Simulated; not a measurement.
Reactions of C₂H₆GeOS, SMILES `OC(S)=[CH][GeH3]`.

Gas-phase electronic energies from the program, PBE0-D4/def2-TZVP geometries. CBS: MP2 limit from def2 TZ/QZ plus the TZ coupled-cluster correction, frozen cores. This one scheme is used for every species. Double bonds are as drawn, so ΔE can hold a change between cis and trans. DFT in def2-TZVPP. For Ge outer-core shells are correlated without core-valence functions, which leaves a few kJ/mol of doubt a bond. Scalar relativity is left out up to krypton. Each species was taken in one conformer, which may not be the lowest.

| reaction | B2PLYP (kJ/mol) | ωB97M-V (kJ/mol) | PBE0-D4 (kJ/mol) |
| --- | --- | --- | --- |
| `O/C(S)=[CH]\[GeH3]` + `CN[SiH2]F` → `C[N]([GeH3])[SiH2]F` + `C=C(O)S` | -10 | -11 | -5 |
| `O/C(S)=[CH]\[GeH3]` + `O[SiH](O)F` → `O[SiH](F)[O][GeH3]` + `C=C(O)S` | -47 | -44 | -36 |
| `O/C(S)=[CH]\[GeH3]` + `[OH][GeH2][F]` → `[F][GeH2][O][GeH3]` + `C=C(O)S` | -40 | -37 | -29 |
| `O/C(S)=[CH]\[GeH3]` + `[SiH3]N[SiH3]` → `[SiH3][N]([SiH3])[GeH3]` + `C=C(O)S` | -14 | -16 | -12 |
| `O/C(S)=[CH]\[GeH3]` + `NCS` → `NC[S][GeH3]` + `C=C(O)S` | -59 | -61 | -60 |
| `O/C(S)=[CH]\[GeH3]` + `CSS` → `CS[S][GeH3]` + `C=C(O)S` | -51 | -51 | -52 |

(1) Give the CCSD(T)/CBS values in the same order. (Best estimate.)

Largest T1 diagnostic: 0.013, for `O/C(S)=[CH]\[GeH3]`.

Results:

(1) Computed: -12, -42, -36, -18, -58, -51 kJ/mol.

Wall-clock times of runs on species here: PBE0-D4/def2-TZVP vibrational analysis (13 runs), 44 s to 4.5 min each. They ran on 2 to 4 threads of various AMD EPYC, Arm Neoverse and Intel Xeon processors (where recorded), plus one NVIDIA H100 GPU for one of the runs. Some shared hosts and GPUs; development build.
